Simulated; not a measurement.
Reactions of `C=[C](C)[GeH2][F]`.

Computed with an electronic-structure code on PBE0-D4/def2-TZVP structures; ΔE is electronic, products minus reactants. CCSD(T)/CBS adds triple-zeta CCSD(T) − MP2 to the extrapolated MP2 energy (def2 sets, frozen cores). This one scheme is used for every species. DFT in def2-TZVPP. Elements past krypton have def2 core potentials. For Ge, I outer-core shells are correlated without core-valence functions, which leaves a few kJ/mol of doubt a bond. Scalar relativity is left out up to krypton. Each species was taken in one conformer, which may not be the lowest.

```csv
reaction,CCSD/CBS(def2) (eV),ωB97M-V (eV)
`C=[C](C)[GeH2][F]` → `F[C@H]1C[C@@H]1[GeH3]`,1.80,1.69
`C=[C](C)[GeH2][F]` + `BO` → `B[O][GeH2][F]` + `C=CC`,-0.46,-0.45
`C=[C](C)[GeH2][F]` + `CC(=O)O[SiH3]` → `[F][GeH2][O][SiH3]` + `C=C(C)C(C)=O`,-0.44,-0.36
`C=[C](C)[GeH2][F]` + CH₃NH₂ → `C[NH][GeH2][F]` + `C=CC`,-0.34,-0.33
`C=[C](C)[GeH2][F]` + `C=N[SiH2]Cl` → `[F][GeH2][SiH2]Cl` + `C=NC(=C)C`,0.72,0.68
`C=[C](C)[GeH2][F]` + `[SiH3]S` → `[F][GeH2][SiH2]S` + `C=CC`,-0.16,-0.16
`C=[C](C)[GeH2][F]` + HCl → `C=C(C)Cl` + `[F][GeH3]`,0.47,0.40
`C=[C](C)[GeH2][F]` + HI → `C=C(C)I` + `[F][GeH3]`,0.34,0.35
`C=[C](C)[GeH2][F]` + `BN` → `[F][GeH3]` + `BNC(=C)C`,0.33,0.28
`C=[C](C)[GeH2][F]` → `C/[C]([GeH3])=C\F`,1.36,1.29
```

Task: Give the CCSD(T)/CBS values in the same order. (An estimate is asked.)

Result: the program gave: 1.81, -0.44, -0.43, -0.32, 0.70, -0.15, 0.46, 0.31, 0.32, 1.35 eV.

Largest T1 diagnostic: 0.014, for `CC(=O)O[SiH3]`.

Wall-clock times of runs on species here (2 to 14 atoms): PBE0-D4/def2-TZVPP single point (23 runs), 0.2 to 4 s each; wB97M-V/def2-TZVPP single point (23 runs), 0.8 to 15 s each; PBE0-D4/def2-TZVP relaxation (23 runs), 0.65 to 87 s each; CCSD(T)/def2-TZVPP single point (23 runs), 0.25 s to 19 min each. They ran on 2 to 4 threads of various AMD EPYC and Arm Neoverse processors (where recorded). Some hosts were shared with other jobs. The program was a development build.
